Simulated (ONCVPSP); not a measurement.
What one change does to a pseudopotential (californium, ONCV)

- Element: californium (Cf)
- Generator: ONCVPSP 4.0.1
- Type: optimised norm-conserving Vanderbilt (ONCV)
- Functional: PBEsol
- Relativity: scalar-relativistic
- Frozen core: [Xe] 4f14 5d10
- Valence charge: 20
- Reference configuration: 5f10 6s2 6p6 7s1 7p1
- Partial waves: 6s+7s: rc 2.10 bohr, ncon 3, nbas 7, qcut 4.7 1/bohr, 2 projectors; 6p+7p: rc 2.15 bohr, ncon 4, nbas 7, qcut 5.4 1/bohr, 3 projectors, debl 1.8 Ha; d scattering state at 0.3 Ha: rc 2.10 bohr, ncon 5, nbas 9, qcut 4.7 1/bohr, 2 projectors, debl 2.3 Ha; 5f: rc 1.25 bohr, ncon 5, nbas 10, qcut 12 1/bohr, 1 projector
- Local potential: polynomial inside 1.15 bohr (lpopt 5, dvloc0 -1 Ha)
- Core correction: none

In the d channel the program set the typed energies aside and used 0.050, 2.350 Ha.

All-electron outer shells of the reference configuration (PBEsol, scalar-relativistic, ld1.x):

```tsv
shell	level (eV)	outermost node (bohr)	outermost maximum (bohr)
5d	-128.19	0.39	0.71
6s	-58.24	0.69	1.18
6p	-26.04	0.79	1.44
5f	-5.91	0.38	0.87
7s	-5.09	1.56	3.21
7p	-1.66	2.04	4.90
```

Change: s: qcut 6.1; p: qcut 7; d: qcut 6.1; f: qcut 15.5.

Cutoffs: the cutoffs (Ha) at which the residual kinetic energy of the hardest occupied pseudo-wave falls to 1 and 0.1 mHa per electron; they do not see the model core or the augmentation charge, which bear on the density cutoff. Errors are all-electron minus pseudo energies relative to the spin-unpolarised reference configuration.

Question: What does the change do?

Answer: The potential gets harder (64 Ha and 83 Ha → 79 Ha and 91 Ha); both files keep a bound ghost (s); the errors of the 4 common tests hardly move.

```tsv
quantity	base	changed
cutoff, loose	64 Ha	79 Ha
cutoff, tight	83 Ha	91 Ha
loose cutoff by channel	s 8.2 Ha, p 11 Ha, f 64 Ha	s 12 Ha, p 15 Ha, f 79 Ha
bound ghosts	s	s
GHOST(+) flags under 300 eV	p at 98.3 eV, d at 114.9 eV	p at 76.4 eV, d at 114.2 eV
error for 5f10 6s2 6p6 7s2 7p0, meV [ΔE -3.29 eV]	+2.9	+2.9
error for 5f10 6s2 6p6 7s1 7p0, meV [ΔE 3.32 eV]	-2.3	-2.3
error for 5f10 6s2 6p6 7s0 7p0, meV [ΔE 15.56 eV]	-9.8	-10
error for 5f10 6s2 6p6 7s0 7p2, meV [ΔE 3.56 eV]	-2.8	-2.9
s: phases at 2.14 bohr within 0.05 rad from the reference energy up to (Ha; the scan ends near 5)	4.6	to the end of the scan
p: phases at 2.19 bohr within 0.05 rad from the reference energy up to (Ha; the scan ends near 5)	to the end of the scan	to the end of the scan
d: phases at 2.14 bohr within 0.05 rad from the reference energy up to (Ha; the scan ends near 5)	3.6	3.6
f: phases at 1.27 bohr within 0.05 rad from the reference energy up to (Ha; the scan ends near 5)	to the end of the scan	to the end of the scan
```

 A true bound ghost makes a file unfit for plane-wave use even where its test errors are small: the radial tests pick states by their node count and pass the ghost by.

Timing: two timed runs behind this needed 6.8 s of wall time each, on one thread (processor not recorded).
